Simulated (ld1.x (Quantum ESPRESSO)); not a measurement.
**PBEsol ultrasoft dataset for silicon, non-relativistic all-electron reference.**

```json
{
 "Element": "Si (Z = 14)",
 "Generator": "ld1.x (Quantum ESPRESSO) 7.5",
 "Type": "ultrasoft",
 "Functional": "PBEsol",
 "Relativity": "non-relativistic",
 "Frozen core": "[He]",
 "Valence charge": "12",
 "Reference configuration": "2s2 2p6 3s2 3p2",
 "Partial waves": "2s (bound): rcut 0.30, rcutus 0.35 bohr; 3s (bound): rcut 0.30, rcutus 0.35 bohr; 2p (bound): rcut 0.85, rcutus 0.95 bohr; 3p (bound): rcut 0.85, rcutus 0.95 bohr",
 "Local potential": "all-electron potential smoothed inside 0.80 bohr (lloc = -2)",
 "Core correction": "Bessel-smoothed model core inside 0.30 bohr",
 "Augmentation charge": "PSQ, inside the norm-conserving radii"
}
```

All-electron outer shells of the reference configuration (PBEsol, non-relativistic, ld1.x):

```json
{"shell": "1s", "level (eV)": "-1777.60", "outermost node (bohr)": "–", "outermost maximum (bohr)": "0.07"}
{"shell": "2s", "level (eV)": "-138.47", "outermost node (bohr)": "0.15", "outermost maximum (bohr)": "0.45"}
{"shell": "2p", "level (eV)": "-95.46", "outermost node (bohr)": "–", "outermost maximum (bohr)": "0.39"}
{"shell": "3s", "level (eV)": "-10.72", "outermost node (bohr)": "0.72", "outermost maximum (bohr)": "1.80"}
{"shell": "3p", "level (eV)": "-4.07", "outermost node (bohr)": "0.72", "outermost maximum (bohr)": "2.17"}
```

(1) Is the overlap operator S = 1 + Σ q|β⟩⟨β| positive definite (Bessel basis up to 400 Ry)?

Results:

(1) No: its lowest eigenvalue is -8.898, in the s channel, so the generalised eigenproblem breaks down once the basis is large enough.

Test run stopped at test 2 of 7 (negative rho), 1 before it not solved. Not counted: 2s2 2p6 3s2 3p1 (pseudo-atom not self-consistent, printed error -636 meV).

The ghost test of this file was not conclusive. Its overlap operator is not positive definite in a basis up to 400 Ry (lowest eigenvalue s -8.90), so the file is unfit for use: the generalised eigenproblem breaks down once the basis is large enough, and its test numbers describe a broken file.

Run time: the calculation behind this took 3.2 s on one thread (processor not recorded).
